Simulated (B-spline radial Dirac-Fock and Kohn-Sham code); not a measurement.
**Atomic SCF run for U⁷⁺**

ΔSCF core binding energies without Breit or QED terms, calculated with a radial finite-basis atomic code. Keys: rel is the Hamiltonian (dirac, or spin-free x2c and nr, where L3 and M5 stand for the whole 2p and 3d shells), method is hf or an exchange,correlation pair (spin-unpolarised, also for the hole states), nuc the nuclear model, radius_factor scales its radius, rmax is the box in bohr, h the logarithmic mesh step, order the B-spline order, points the quadrature points per cell, c_factor scales the speed of light, and damp, ndamp, maxit and tol steer the iteration. The run stops when the commutator error falls below 10·tol·max(1, Z/10), or the numerical noise floor, and the energy has settled to about 1e-8 Ha; the virial ratio is −V/T.

Input (task.json):

```json
{"items": [{"Z": 92, "q": 7, "cfg": [[1, 0, 2], [2, 0, 2], [2, 1, 6], [3, 0, 2], [3, 1, 6], [3, 2, 10], [4, 0, 2], [4, 1, 6], [4, 2, 10], [4, 3, 14], [5, 0, 2], [5, 1, 6], [5, 2, 10], [6, 0, 2], [6, 1, 5]], "A": 238, "rrms": 5.8571, "do": "settings", "holes": ["K", "L3", "M5"],
  "settings": [{"rel": "dirac", "method": "hf", "nuc": "fermi", "radius_factor": 1.0, "rmax": 45.0, "h": 0.18, "order": 8, "points": 10, "c_factor": 1.0, "maxit": 60, "damp": 0.5, "ndamp": 3, "tol": 1e-08}]}]}
```

Command: `python xray2_run.py task.json out`

Ground-state iterations:

```
iter   energy (Ha)        error
   1   -28029.45149142  2.19e+00
   2   -28041.36099142  2.61e-01
   3   -28042.49949545  8.66e-02
   4   -28042.60650843  3.11e-02
   5   -28042.62326826  7.38e-03
   6   -28042.62422540  2.07e-03
   7   -28042.62430845  1.92e-04
   8   -28042.62430931  2.18e-05
   9   -28042.62430932  6.95e-07
```

The ground state converged in 9 iterations, with total energy -28042.62431 Ha, virial ratio 1.81821 and highest orbital energy -102.38 eV. ΔSCF binding energies: K (1s) 116430.8 eV, L3 (2p3/2) 17328.8 eV, M5 (3d5/2) 3664.2 eV.
